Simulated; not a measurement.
Correlation energies from several functionals, in hartree. Species: Lu2+ [Xe] 4f14 6s1; Og [Rn] 5f14 6d10 7s2 7p6. All-electron calculation, non-relativistic Kohn-Sham, exchange-only LDA, spin-polarised, spherical densities, point nucleus. Program: a radial shooting solver on a logarithmic mesh with Libxc functionals. Every spin shell is full or empty, so the densities are truly spherical. Functionals are evaluated on that one density, not self-consistently.

functional,Lu2+,Og
PW92,-7.1370,-12.883
VWN5,-7.1671,-12.931
PZ,-7.1406,-12.904
Wigner,-3.7148,-6.4039
PBE,-4.1374,-7.8537
PBEsol,-4.6448,-8.7195
LYP,-3.7333,-6.5797
P86,-4.6582,-8.7804
AM05,-6.7078,-12.232
OP (B88),-3.6526,-6.4961
SCAN,-4.2007,-7.9073
r2SCAN,-4.2180,-7.9113
Tao-Mo,-4.0401,-7.7174

Cost: of two timed runs behind this, the shorter took 0.41 s of wall time and the longer 0.52 s, on one thread (processor not recorded).
